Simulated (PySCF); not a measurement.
## A series of derivatives of CC=C(C#N)O[SiH3]

Parent skeleton `[CH3:1][CH:2]=[C:3]([C:4]#[N:5])[O:6][SiH3:7]`; one hydrogen on atom 7 is replaced by X. Hydrogens on one atom are averaged.

Computed data (PySCF 2.14): geometry: GFN2-xTB, σ from GIAO-PBE0/pcSseg-1. Fast rotation and ring inversion assumed for equivalent nuclei, relativity neglected, no solvent model, single conformer.

Chemical shifts δ = σref − σ; TMS for ¹³C (σref 186.93) and ²⁹Si (σref 349.16) and ¹H (σref 31.72); ¹⁵N (σref 267.73) against NH3; ¹⁷O (σref 336.08) vs H2O, all at this level.

Parent (X = H): C1 17.1, C2 126.6, C3 136.1, C4 118.8, N5 321.9, O6 87.8, Si7 -42.1, H(C1) 2.14, H(C2) 5.55 ppm. Effects are Δδ = δ(X) − δ(H), positive for deshielding.

Known members:
| X | C1 | C2 | C3 | C4 | N5 | O6 | Si7 | H(C1) | H(C2) |
| --- | --- | --- | --- | --- | --- | --- | --- | --- | --- |
| CH2OCH3 | -2.6 | +9.0 | -4.9 | +1.5 | -3.3 | +1.7 | +19.2 | -0.20 | +0.47 |
| OCH3 | +0.2 | +0.0 | -2.3 | -0.1 | -1.0 | +22.6 | +8.3 | -0.04 | -0.22 |
| OCHO | -2.2 | +11.3 | -6.2 | +1.7 | -2.6 | +20.8 | +10.9 | -0.05 | +0.61 |
| propynyl | +0.3 | +8.7 | -4.2 | -0.5 | +7.8 | +14.8 | -8.9 | +0.00 | +0.71 |
| isopropenyl | +0.2 | +0.5 | -0.8 | +0.5 | -0.9 | +5.6 | +4.6 | +0.02 | +0.07 |

Four more derivatives gave (Δδ, ppm):
| compound | C1 | C2 | C3 | C4 | N5 | O6 | Si7 | H(C1) | H(C2) |
| --- | --- | --- | --- | --- | --- | --- | --- | --- | --- |
| 1 | +0.2 | +2.6 | -1.5 | +0.1 | +1.5 | +7.5 | -21.6 | +0.03 | +0.07 |
| 2 | +0.1 | +0.0 | -0.6 | +0.2 | -1.0 | +12.4 | +21.6 | -0.01 | +0.00 |
| 3 | +0.1 | +8.5 | -4.7 | +0.8 | +7.8 | +19.8 | +6.9 | -0.04 | +0.77 |
| 4 | -2.4 | +8.8 | -4.8 | +1.8 | -4.5 | +9.0 | +35.5 | -0.08 | +0.51 |

**Question.** Their substituents are C2H5, COCH3, N=CH2, cPr. Which is which?

**Answer.** 1: X = COCH3 (C/C=C(\C#N)O[SiH2]C(C)=O); 2: X = C2H5 (C/C=C(\C#N)O[SiH2]CC); 3: X = N=CH2 (C=N[SiH2]O/C(C#N)=C/C); 4: X = cPr (C/C=C(/C#N)O[SiH2]C1CC1).

Experimental scales use liquid or dissolved standards, which lie at an offset from isolated NH3 (liquid NH3: subtract about 20 ppm) and H2O (liquid H2O: subtract about 36 ppm). Unscaled 15N shifts of sp2 nitrogen come out 20 to 40 ppm too high even then.

Cost: 10 timed runs behind this (PBE0/pcSseg-1 NMR shielding; inputs of 14 to 21 atoms) took 28 s to 2.1 min of wall time each (median 79 s), on one thread of Arm Neoverse N1 or Arm Neoverse V1. The hosts were shared with other jobs.
